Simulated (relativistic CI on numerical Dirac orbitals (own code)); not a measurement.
**Energy levels of Ts C**

Method of calculation: Dirac-Coulomb-Breit CI, separate exchange-only KLI orbitals for each configuration, model QED (radiative potential, 1s self-energy scaled to tabulated hydrogen-like ionisation energies up to Z = 110 and extrapolated), unscaled Slater integrals (own radial code, finite nucleus).

Configuration list (outside the closed core [Ne]): 3s2 3p6, 3s2 3p5 3d, 3s 3p6 3d, 3s2 3p5 4s, 3s2 3p5 4p, 3s2 3p5 4d, 3s2 3p5 4f, 3s 3p6 4s, 3p6 3d2, 3p5 3d3, 3p5 3d2 4s, 3p5 3d2 4p, 3p5 3d2 4d, 3p5 3d2 4f. Double excitations out of closed p, d and f shells are left out; levels of such configurations are missing from the list, as are those of other unlisted configurations, and high levels can miss mixing partners.

| No. | Configuration | Term | J | E (eV) | % | Next component (%) | Landé g |
| --- | --- | --- | --- | --- | --- | --- | --- |
| 1 | 3s2 3p6 | 1S | 0 | 0.00 | 100 |  |  |
| 2 | 3s2 3p5 3d | 3P° | 0 | 438.18 | 100 |  |  |
| 3 | 3s2 3p5 3d | 3P° | 1 | 460.83 | 58 | 38 3D° | 1.060 |
| 4 | 3s2 3p5 3d | 3F° | 3 | 460.94 | 54 | 39 1F° | 1.030 |
| 5 | 3s2 3p5 3d | 3D° | 2 | 470.61 | 53 | 19 1D° | 1.031 |
| 6 | 3s2 3p5 3d | 3F° | 4 | 1092.58 | 100 |  | 1.215 |
| 7 | 3s2 3p5 3d | 1D° | 2 | 1104.33 | 47 | 42 3P° | 1.176 |
| 8 | 3s2 3p5 3d | 3D° | 3 | 1123.37 | 71 | 27 1F° | 1.203 |
| 9 | 3s2 3p5 3d | 1P° | 1 | 1175.84 | 60 | 27 3P° | 1.036 |
| 10 | 3s2 3p5 3d | 3F° | 2 | 4245.37 | 74 | 20 1D° | 0.724 |
| 11 | 3s2 3p5 3d | 3D° | 1 | 4319.41 | 49 | 35 1P° | 0.802 |
| 12 | 3s 3p6 3d | 3D | 1 | 4677.00 | 100 |  | 0.467 |
| 13 | 3s 3p6 3d | 3D | 2 | 4691.63 | 63 | 37 1D | 1.062 |
| 14 | 3s2 3p5 3d | 3P° | 2 | 4897.14 | 47 | 36 3D° | 1.257 |
| 15 | 3s2 3p5 3d | 3F° | 3 | 4905.26 | 44 | 34 1F° | 1.073 |
| 16 | 3s 3p6 3d | 3D | 3 | 5321.06 | 100 |  | 1.295 |
| 17 | 3s 3p6 3d | 1D | 2 | 5350.36 | 63 | 37 3D | 1.031 |
| 18 | 3s2 3p5 4s | 3P° | 2 | 6124.27 | 100 |  | 1.465 |
| 19 | 3s2 3p5 4s | 1P° | 1 | 6132.85 | 67 | 33 3P° | 1.127 |
| 20 | 3s2 3p5 4p | 3P | 1 | 6289.39 | 50 | 30 3S | 1.464 |
| 21 | 3s2 3p5 4p | 3D | 2 | 6291.84 | 50 | 33 1D | 1.130 |
| 22 | 3s2 3p5 4p | 3D | 3 | 7767.39 | 100 |  | 1.305 |
| 23 | 3s2 3p5 4p | 1P | 1 | 7767.48 | 56 | 37 3S | 1.302 |
| 24 | 3s2 3p5 4p | 3P | 2 | 7778.79 | 67 | 33 1D | 1.305 |
| 25 | 3s2 3p5 4p | 1S | 0 | 7819.87 | 65 | 35 3P |  |
| 26 | 3s2 3p5 4d | 3P° | 0 | 7971.48 | 100 |  |  |
| 27 | 3s2 3p5 4d | 3F° | 3 | 7979.65 | 53 | 40 1F° | 1.037 |
| 28 | 3s2 3p5 4d | 3P° | 1 | 7979.89 | 56 | 39 3D° | 1.055 |
| 29 | 3s2 3p5 4d | 3D° | 2 | 7987.42 | 54 | 19 1D° | 1.040 |
| 30 | 3s2 3p5 4d | 3F° | 4 | 8240.22 | 100 |  | 1.224 |
| 31 | 3s2 3p5 4d | 1D° | 2 | 8245.58 | 47 | 42 3P° | 1.189 |
| 32 | 3s2 3p5 4d | 1P° | 1 | 8245.60 | 61 | 28 3P° | 1.080 |
| 33 | 3s2 3p5 4d | 3D° | 3 | 8251.84 | 71 | 26 1F° | 1.215 |
| 34 | 3s2 3p5 4f | 3D | 1 | 8392.44 | 100 |  | 0.496 |
| 35 | 3s2 3p5 4f | 3G | 4 | 8402.47 | 54 | 42 1G | 1.011 |
| 36 | 3s2 3p5 4f | 3D | 2 | 8407.54 | 49 | 46 3F | 0.908 |
| 37 | 3s2 3p5 4f | 3F | 3 | 8412.58 | 50 | 23 3G | 0.974 |
| 38 | 3s2 3p5 4f | 3G | 5 | 8501.40 | 100 |  | 1.176 |
| 39 | 3s2 3p5 4f | 1F | 3 | 8511.66 | 44 | 41 3D | 1.123 |
| 40 | 3s2 3p5 4f | 3F | 4 | 8519.96 | 71 | 24 1G | 1.158 |
| 41 | 3s2 3p5 4f | 1D | 2 | 8525.98 | 62 | 29 3D | 1.009 |
| 42 | 3p6 3d2 | 3F | 2 | 9384.40 | 69 | 27 1D | 0.756 |
| 43 | 3p6 3d2 | 3P | 0 | 9433.25 | 62 | 38 1S |  |
| 44 | 3p5 3d3 | 3D° | 2 | 9829.47 | 28 | 16 3F° | 1.038 |
| 45 | 3p5 3d3 | 3P° | 1 | 9844.61 | 25 | 24 3D° | 1.021 |

Energies count from the lowest computed level; ° marks odd parity.

The mean weight of the leading LS term, summed over parents, in these 45 levels is 67 %, and that of the leading jj configuration (from the same eigenvectors) 100 %, so jj coupling describes them better and the LS labels are nominal.

At this charge energies of transitions that change n are usually good to better than 1 %, and those within a shell (Δn = 0) to a few per cent.

LS names give the leading component of a level, which can be under half, so a name can repeat, a term be missing and a line seem to break the LS rules.

The run behind this took 1.4 s of wall time on one thread of Intel Xeon Platinum 8375C (Ice Lake). The host was shared with other jobs, which can slow a run.
